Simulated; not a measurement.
Results of a calculation; reference values are marked as such.
All-electron atom: Hs II in [Rn] 5f14 6d5 7s2. Code: a radial shooting solver on a logarithmic mesh with Libxc functionals. Model: scalar-relativistic Kohn-Sham, LDA (Slater exchange, VWN5 correlation), spin-unpolarised, spherical densities, finite nucleus; Fermi nuclear charge, rms radius 5.97 fm (estimated from 0.836 A^(1/3) + 0.57 fm).

Normalised radial functions P(r) = r R(r), r in bohr:

r              5p       7s
0.001178   0.0148   0.0491
0.001888   0.0303   0.0587
0.003003   0.0603   0.0645
0.004775   0.1168   0.0603
0.007595   0.2147   0.0373
0.01218    0.3604  -0.0117
0.01937    0.4951  -0.0716
0.0308     0.4416  -0.0876
0.04898   -0.0303   0.0067
0.07853   -0.6556   0.1266
0.1249    -0.2465  -0.0022
0.1986     0.9251  -0.1713
0.3159     0.0204   0.1414
0.5065    -1.6087   0.0979
0.8055    -0.8665  -0.3648
1.281     -0.1018   0.0967
2.038     -0.0020   0.7057
3.267     0.0000   0.5231
5.195     0.0000   0.1272
8.262     0.0000   0.0076

5p: eigenvalue -419.29 eV, 3 radial nodes at r = 0.0480, 0.137, 0.317 bohr, <r> = 0.560 bohr, 90 % of the charge inside 0.793 bohr. 7s: eigenvalue -15.962 eV, 6 radial nodes at r = 0.0111, 0.0479, 0.124, 0.269, 0.550, 1.21 bohr, <r> = 2.60 bohr, 90 % of the charge inside 3.75 bohr.

Time and hardware: the run behind this needed 0.24 s on one thread (processor not recorded).
